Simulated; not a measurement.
C₈H₁₄Ga₂⁺, that is (Me2Ga-mu-CCH)2 with one electron fewer. Charge 1, multiplicity 2. Geometry PBE-D4/def2-SVP, that of the neutral singlet; atoms count from 1.

```xyz
24

Ga   -1.3640   -0.2933    0.3511
C    -1.9479    0.5505    2.0440
C    -2.2933   -1.4659   -0.9451
C    -0.4798    1.2630   -0.8003
C    -0.8559    2.2611   -1.4327
Ga    1.3633    0.2938   -0.3517
C     1.9562   -0.5448   -2.0440
C     2.2864    1.4642    0.9510
C     0.4787   -1.2661    0.7942
C     0.8534   -2.2668    1.4234
H    -1.1132    1.1223    2.4939
H    -2.2761   -0.2246    2.7654
H    -2.7919    1.2440    1.8556
H    -3.1835   -0.9510   -1.3588
H    -1.6146   -1.7260   -1.7803
H    -2.6200   -2.4019   -0.4490
H    -1.1832    3.1345   -1.9860
H     2.8232   -1.2104   -1.8592
H     1.1354   -1.1457   -2.4813
H     2.2531    0.2346   -2.7741
H     1.5897    1.7625    1.7583
H     2.6594    2.3793    0.4484
H     3.1456    0.9296    1.4038
H     1.1789   -3.1430    1.9734
```

(1) Estimate the Mulliken populations from the PBE0/def2-TZVP orbitals of the program.

(2) Where does the spin sit?

(3) And the Mayer bond orders between heavy atoms (over 0.3)?

Results:

(1) 
```tsv
atom	charge (e)	spin (α − β)
Ga1	0.19	0.03
C2	-0.42	0.16
C3	-0.42	0.16
C4	-0.17	0.00
C5	0.03	0.15
Ga6	0.19	0.03
C7	-0.42	0.16
C8	-0.42	0.16
C9	-0.17	0.00
C10	0.03	0.15
H11	0.17	0.00
H12	0.18	0.00
H13	0.18	0.00
H14	0.18	0.00
H15	0.17	0.00
H16	0.18	0.00
H17	0.23	-0.01
H18	0.18	0.00
H19	0.17	0.00
H20	0.18	0.00
H21	0.17	0.00
H22	0.18	0.00
H23	0.18	0.00
H24	0.23	-0.01
```
Mulliken values depend strongly on the basis.

(2) Summed by element: Ga 0.06, C 0.94, H 0.01, of 1 unpaired in all. Largest on single atoms: C8 0.16, C7 0.16, C2 0.16.

(3) Ga1–C2 0.90 (1.98 Å); Ga1–C3 0.90 (1.98 Å); Ga1–C4 0.56 (2.13 Å); Ga1–C9 0.56 (2.13 Å); C4–C5 2.31 (1.24 Å); C4–Ga6 0.56 (2.13 Å); Ga6–C7 0.90 (1.98 Å); Ga6–C8 0.90 (1.98 Å); Ga6–C9 0.56 (2.13 Å); C9–C10 2.32 (1.24 Å).
